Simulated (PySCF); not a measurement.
# Cost of excited-state runs on `InChI=1S/C5H9FGeO/c1-7-2-4(6)5(8)3-7/h4,7H,2-3H2,1H3/t4-,7+/m0/s1`

Molfile (atoms numbered from 1):
```
C5H9FGeO
     RDKit          3D

 17 17  0  0  0  0  0  0  0  0999 V2000
    2.3340   -0.2224    0.5750 C   0  0  0  0  0  0  0  0  0  0  0  0
    0.5322    0.5688    0.7568 Ge  0  0  1  0  0  4  0  0  0  0  0  0
   -0.2050    1.2531   -0.9739 C   0  0  0  0  0  0  0  0  0  0  0  0
   -1.5083    0.5326   -1.0221 C   0  0  0  0  0  0  0  0  0  0  0  0
   -2.5834    1.0114   -1.2669 O   0  0  0  0  0  0  0  0  0  0  0  0
   -1.3374   -0.9041   -0.5268 C   0  0  1  0  0  0  0  0  0  0  0  0
   -0.2596   -1.4743   -1.1934 F   0  0  0  0  0  0  0  0  0  0  0  0
   -0.9377   -0.7799    0.9321 C   0  0  0  0  0  0  0  0  0  0  0  0
    2.6418   -0.6900    1.5052 H   0  0  0  0  0  0  0  0  0  0  0  0
    2.3157   -0.9769   -0.2060 H   0  0  0  0  0  0  0  0  0  0  0  0
    3.0654    0.5359    0.3123 H   0  0  0  0  0  0  0  0  0  0  0  0
    0.4799    1.6258    1.8414 H   0  0  0  0  0  0  0  0  0  0  0  0
    0.4276    0.9004   -1.7879 H   0  0  0  0  0  0  0  0  0  0  0  0
   -0.3459    2.3259   -1.0734 H   0  0  0  0  0  0  0  0  0  0  0  0
   -2.2124   -1.5293   -0.7238 H   0  0  0  0  0  0  0  0  0  0  0  0
   -1.7789   -0.4156    1.5176 H   0  0  0  0  0  0  0  0  0  0  0  0
   -0.6351   -1.7494    1.3239 H   0  0  0  0  0  0  0  0  0  0  0  0
  1  2  1  0
  2  3  1  0
  3  4  1  0
  4  5  2  0
  4  6  1  0
  6  7  1  0
  6  8  1  0
  8  2  1  0
  1  9  1  0
  1 10  1  0
  1 11  1  0
  2 12  1  1
  3 13  1  0
  3 14  1  0
  6 15  1  1
  8 16  1  0
  8 17  1  0
M  END
```

PySCF with density fitting, on 1 thread of an Arm Neoverse V1, shared host. Command: `OMP_NUM_THREADS=1 python excited_run.py task.json out`

Problem. How long does this run take, and how much memory?
- circular dichroism and optical rotation, PBE0/def2-SVPD; 12 states

Solution. 
```csv
run,level,basis functions,wall time,peak memory (GiB)
circular dichroism and optical rotation,PBE0/def2-SVPD,256,2.3 min,1.1
```
Times from a shared host are rough.
